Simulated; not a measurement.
The mean radii <r> (bohr) of the occupied orbitals of an atom or ion are listed with their occupations. All-electron calculation, scalar-relativistic Kohn-Sham, SCAN, spin-polarised, spherical densities, finite nucleus; meta-GGA in the generalised Kohn-Sham scheme; Fermi nuclear charge, rms radius of each element as measured or else 0.836 A^(1/3) + 0.57 fm. Program: a radial shooting solver on a logarithmic mesh with Libxc functionals.

| orbital | occ. | <r> |
|---|---|---|
| 1s down | 1 | 0.01051 |
| 1s up | 1 | 0.01051 |
| 2s up | 1 | 0.04407 |
| 2s down | 1 | 0.04406 |
| 2p up | 3 | 0.04358 |
| 2p down | 3 | 0.04358 |
| 3s up | 1 | 0.1146 |
| 3s down | 1 | 0.1146 |
| 3p up | 3 | 0.1231 |
| 3p down | 3 | 0.1231 |
| 3d up | 5 | 0.1133 |
| 3d down | 5 | 0.1133 |
| 4s up | 1 | 0.2446 |
| 4s down | 1 | 0.2447 |
| 4p up | 3 | 0.2714 |
| 4p down | 3 | 0.2713 |
| 4d up | 5 | 0.2803 |
| 4d down | 5 | 0.2801 |
| 4f up | 7 | 0.2672 |
| 4f down | 7 | 0.2671 |
| 5s up | 1 | 0.4851 |
| 5s down | 1 | 0.4837 |
| 5p up | 3 | 0.5512 |
| 5p down | 3 | 0.5510 |
| 5d up | 5 | 0.6143 |
| 5d down | 5 | 0.6162 |
| 6s up | 1 | 0.9323 |
| 6s down | 1 | 0.9387 |
| 5f up | 7 | 0.7053 |
| 6p up | 3 | 1.081 |
| 6p down | 3 | 1.083 |

Name the element and its charge. Open shells, if any, are filled with parallel spins first.

Answer. Z = 108, hassium, charge +15: Hs15+ in [Rn] 5f7. The 1s radius gives Z: for a bare nucleus <r> = (2 gamma + 1)/(2Z) with gamma = sqrt(1 - (Z/c)^2), 0.01033 bohr for Z = 108, and screening makes it slightly larger (0.01051 here). The occupations add up to 93, and the charge is Z minus that.

The run behind this took 0.45 s on one thread (processor not recorded).
